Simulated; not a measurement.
Single points on Co(methallyl)(CO)3 (C7H7CoO3).

```yaml
crystal:
  periodic: [false, false, false]
  atoms:
    - {symbol: Co, position_ang: [-0.213154, 0.359159, -0.899120]}
    - {symbol: C, position_ang: [-1.325700, -0.048462, 0.826927]}
    - {symbol: C, position_ang: [0.087428, -0.125743, 1.038520]}
    - {symbol: C, position_ang: [0.798505, -1.409211, 1.383970]}
    - {symbol: C, position_ang: [0.773928, 1.104895, 0.790339]}
    - {symbol: H, position_ang: [-1.870976, 0.875783, 1.072335]}
    - {symbol: H, position_ang: [-1.926321, -0.971065, 0.875822]}
    - {symbol: H, position_ang: [0.874532, -1.512394, 2.488777]}
    - {symbol: H, position_ang: [0.252644, -2.294380, 1.003083]}
    - {symbol: H, position_ang: [1.827618, -1.429133, 0.975248]}
    - {symbol: H, position_ang: [0.292747, 2.064587, 1.033605]}
    - {symbol: H, position_ang: [1.875662, 1.117392, 0.809633]}
    - {symbol: C, position_ang: [1.326908, 0.274257, -1.759438]}
    - {symbol: O, position_ang: [2.342927, 0.240489, -2.319714]}
    - {symbol: C, position_ang: [-1.049429, 1.853904, -1.466251]}
    - {symbol: O, position_ang: [-1.578712, 2.796038, -1.885741]}
    - {symbol: C, position_ang: [-0.981670, -1.004334, -1.717610]}
    - {symbol: O, position_ang: [-1.506925, -1.891792, -2.250405]}
basis:
  gaussian: {orbitals: def2-TZVP, initial_orbitals: start.molden}
hamiltonian: {xc: {name: B97M-V}}
scf: {omitted_lower_state_checks: [starts]}
output: {orbitals: {seedname: orbitals}}
```

The file start.molden holds the orbitals of an earlier run on this structure, at another level or in another basis.

```sh
$ dft run in.yaml --threads 2 --pin off --events-out ev --progress --plain --max-ram 32768MiB --backend cuda --devices 0, --max-vram 18GiB
```

Output, abridged:

```
Functional definition: B97M-V
2475 factors; their error is unknown
mean field evaluation 1: about -51138.5202 eV, gradient 2.3e1 eV
mean field evaluation 2: about -51138.9237 eV, gradient 5.1e-1 eV
mean field evaluation 4: about -51138.8933 eV, gradient 6.0e-1 eV
mean field evaluation 8: about -51138.8938 eV, gradient 2.5e-5 eV
mean field -51138.89383834 eV, -1879.3196853719 hartree, gradient 2.5e-5 eV, S^2 0.000000; 0 other end points of the search recorded, 0 dependent functions left out
reference -51138.89390856 eV, -1879.3196879525 hartree; 50, 50 occupied and 347, 347 virtual orbitals, 2475 factors
Total energy: -51138.89390856 eV, -1879.3196879525 hartree
Checks for a lower state left out: starts
```

Hardware: 2 threads of AMD EPYC 7R13 on a shared host and a share (18 GiB) of an NVIDIA H100 80GB HBM3. Wall time 16 s, peak host memory 1.1 GiB.

The first input with `hamiltonian: {xc: pbe, dispersion: d4}` (abridged; 12 s):

```
Functional definition: PBE
mean field -51127.78614440 eV, -1878.9114851486 hartree, gradient 1.9e-5 eV, S^2 0.000000
Total energy: -51128.35067295 eV, -1878.9322311902 hartree
Checks for a lower state left out: starts
```

The first input with `gaussian: {orbitals: 6-31G}`, `hamiltonian: {xc: hf}` (abridged; 3.6 s, on the CPU threads alone):

```
Functional definition: HF
mean field -51007.55079800 eV, -1874.4929176669 hartree, gradient 3.2e-5 eV, S^2 0.000000
Total energy: -51007.55079800 eV, -1874.4929176669 hartree
Checks for a lower state left out: starts
```

As the first input, with `correlation: {method: ccsd_t}` and without the key `hamiltonian` (abridged; 82 s):

```
Functional definition: HF
mean field -51024.73282374 eV, -1875.1243454663 hartree, gradient 1.8e-6 eV, S^2 0.000000; unrestricted orbitals would lower it
mean field evaluation 16: about -51025.0343 eV, gradient 4.2e-1 eV
15 core orbitals not correlated: weight in the atoms' cores, before any rotation towards them, 1.000 or more for the frozen orbitals, at most 0.000 for the correlated occupied ones
second order -73.58766817 eV of doubles, -0.00000000 eV of singles
cycle   1  -61.04711412 eV  change     1.3e1 eV  update   6.4e-1
cycle   2  -67.69530960 eV  change    -6.6e0 eV  update   6.7e-1
cycle   3  -69.08694779 eV  change    -1.4e0 eV  update   2.0e-1
cycle   4  -69.23901886 eV  change   -1.5e-1 eV  update   1.1e-1
cycle   5  -69.18984925 eV  change    4.9e-2 eV  update   3.4e-2
cycle   6  -69.25984567 eV  change   -7.0e-2 eV  update   2.0e-2
cycle   7  -69.22542226 eV  change    3.4e-2 eV  update   8.5e-3
cycle   8  -69.20649698 eV  change    1.9e-2 eV  update   5.3e-3
cycle   9  -69.20649651 eV  change    4.8e-7 eV  update   2.4e-3
cycle  10  -69.21468191 eV  change   -8.2e-3 eV  update   1.5e-3
cycle  11  -69.21703733 eV  change   -2.4e-3 eV  update   7.4e-4
cycle  12  -69.21548918 eV  change    1.5e-3 eV  update   3.5e-4
cycle  13  -69.21552614 eV  change   -3.7e-5 eV  update   2.1e-4
cycle  14  -69.21560958 eV  change   -8.3e-5 eV  update   1.0e-4
cycle  15  -69.21549794 eV  change    1.1e-4 eV  update   6.0e-5
cycle  16  -69.21563627 eV  change   -1.4e-4 eV  update   3.3e-5
cycle  17  -69.21568625 eV  change   -5.0e-5 eV  update   2.3e-5
perturbative correction -4.10045669 eV, -0.1506890040 hartree
Total energy: -51098.04896668 eV, -1877.8186640240 hartree
Checks for a lower state left out: starts
```

First input, but with `hamiltonian: {xc: pbe0, dispersion: d4}`, `output: {forces: true, orbitals: {seedname: orbitals}}` (abridged; 10 s):

```
Functional definition: PBE0
mean field -51125.90463634 eV, -1878.8423410026 hartree, gradient 1.7e-5 eV, S^2 0.000000
Total energy: -51126.39233403 eV, -1878.8602635623 hartree
Atom 0 force     0.092160    -0.156304     0.284384 eV/Å
Atom 1 force     0.210709    -0.056621     0.077856 eV/Å
Atom 2 force    -0.241556     0.436478    -0.105064 eV/Å
Atom 3 force     0.110028    -0.200069     0.032419 eV/Å
Atom 4 force    -0.063790    -0.208211     0.082802 eV/Å
Atom 5 force     0.322713    -0.481057    -0.148817 eV/Å
Atom 6 force     0.337914     0.489149    -0.001119 eV/Å
Atom 7 force    -0.058504     0.090512    -0.538514 eV/Å
Atom 8 force     0.246305     0.440881     0.171091 eV/Å
Atom 9 force    -0.498625     0.030684     0.184993 eV/Å
Atom 10 force     0.228948    -0.532420    -0.145612 eV/Å
Atom 11 force    -0.594155    -0.022079     0.014593 eV/Å
Atom 12 force     1.904081    -0.053562    -1.144089 eV/Å
Atom 13 force    -2.073820     0.065925     1.190552 eV/Å
Atom 14 force    -1.095875     1.950930    -0.893032 eV/Å
Atom 15 force     1.093153    -1.944706     0.895320 eV/Å
Atom 16 force    -0.994946    -1.659772    -1.092264 eV/Å
Atom 17 force     1.075261     1.810243     1.134499 eV/Å
Dipole moment:     0.064408    -0.098676     0.552356 e Å
Checks for a lower state left out: starts
```

As the first input, with `hamiltonian: {xc: pbe}`, `correlation: {method: rpa}` and without the key `output` (abridged; 10 s):

```
Functional definition: PBE
mean field -51127.78603794 eV, -1878.9114812360 hartree, gradient 4.8e-6 eV, S^2 0.000000
15 core orbitals not correlated: weight in the atoms' cores, before any rotation towards them, 1.000 or more for the frozen orbitals, at most 0.000 for the correlated occupied ones
Total energy: -51123.51380631 eV, -1878.7544796197 hartree
Checks for a lower state left out: starts
```

First input, but with `gaussian: {orbitals: def2-SVP, initial_orbitals: start.molden}`, `hamiltonian: {xc: pbe0, dispersion: d4}` (abridged; 9.5 s, on the CPU threads alone):

```
Functional definition: PBE0
mean field -51105.50765537 eV, -1878.0927657777 hartree, gradient 2.6e-5 eV, S^2 0.000000
Total energy: -51105.99535100 eV, -1878.1106882614 hartree
Checks for a lower state left out: starts
```

Geometry: PBE-D4/def2-SVP.

The 6-31G sets use Cartesian d functions. Correlated methods freeze 15 core orbitals; core or outer-core shells of Co are correlated, in sets that lack core-valence functions. The restricted singlet is unstable towards broken spin symmetry in Hartree–Fock (as tested in another run); at B97M-V/def2-TZVP, PBE-D4/def2-TZVP, HF/6-31G, PBE0-D4/def2-TZVP and others this wasn't settled. At CCSD(T)/def2-TZVP T1 of the charge 0 singlet is large (up to 0.051), so the single-reference result is doubtful. At CCSD(T)/def2-TZVP the restricted singlet (for correlated methods, its reference) is unstable: a solution with broken spin symmetry lies lower.
